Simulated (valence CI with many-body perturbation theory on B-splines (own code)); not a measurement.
Mt XXXVII in brief

Method: configuration interaction combined with many-body perturbation theory (CI+MBPT): five valence electrons over a frozen Dirac-Fock core [Xe] 4f14, radial functions for each j: 7 s, 7 p, 8 d, 6 f, 4 g, 1 h, with the one-electron correlation potential Σ1, the two-electron term Σ2, the three-electron term Σ3, Breit, model QED; selected CI, second order for the rest, scaled by the run's own slope (own B-spline code, finite nucleus).

No measured spectrum was set against this ion. As an estimate, large intervals hold to a few tenths of a per cent, small ones and those within an open d or f shell to about a per cent. Among the levels kept, up to 280 cm⁻¹ of a level comes from second order outside the variational space, and about a tenth of that is noise between levels of different J, which matters for small intervals. Only levels of the ground parity were solved; by the run's estimate the other parity begins above the list, which can be wrong where configurations are misplaced.

Levels are named by their leading jj configuration (3d3/2^4 stands for four electrons in 3d with j = 3/2), which in mixed levels can hold well under half, so a name can repeat and another be missing.

Rates and lifetimes use the calculated energies. Strong lines usually hold to 10 to 20 %, long lifetimes can be off by a factor of two.

(1) What is the ground level?

(2) How well does LS coupling describe the low levels?

(3) What is the ionisation energy?

## Answers

(1) (5d3/2^4 5d5/2) J=5/2, composition 27 % 5d⁵ ²D + 23 % 5d⁵ ⁴P + 20 % 5d⁵ ²F, g = 1.248.

(2) Among the lowest 20 levels the leading LS term, summed over configurations, holds 49 % on average. For single configurations the figures are 49 % in LS and 99 % in jj coupling. Terms mix most in the J = 5/2 level at 0 cm⁻¹, where the leading one holds 27 %.

(3) 1235.8 eV; NIST lists 1234 ± 5 eV (theoretical).

Run time: the calculation behind this took 2.9 min on one thread of Arm Neoverse V1. The host was shared, so the time is rough.
